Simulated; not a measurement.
Mc I, 115 electrons, occupied as [Rn] 5f14 6d10 7s2 7p3 (a chosen configuration; the ground configuration is not known). Calculated with a radial shooting solver on a logarithmic mesh with Libxc functionals: Dirac Kohn-Sham, exchange-only PBE, spin-unpolarised, spherical densities, point nucleus; open shells are shared between the two j in proportion to 2j + 1.

Normalised radial functions P(r) = r R(r) (large component), r in bohr:

r           6d3/2
0.001371   0.0002
0.002233   0.0007
0.003668   0.0019
0.005975   0.0054
0.009733   0.0158
0.01598    0.0445
0.02604    0.1102
0.04242    0.2148
0.06965    0.2485
0.1135    -0.0204
0.1848    -0.3489
0.3035     0.1140
0.4945     0.4650
0.8056    -0.4866
1.323     -0.9599
2.155     -0.4615
3.511     -0.0844
5.765     -0.0044
9.391     0.0000

6d3/2: eigenvalue -23.127 eV, 3 radial nodes at r = 0.111, 0.282, 0.654 bohr, <r> = 1.42 bohr, 90 % of the charge inside 2.10 bohr.

The calculation behind this needed 0.3 s of wall time on one thread (processor not recorded).
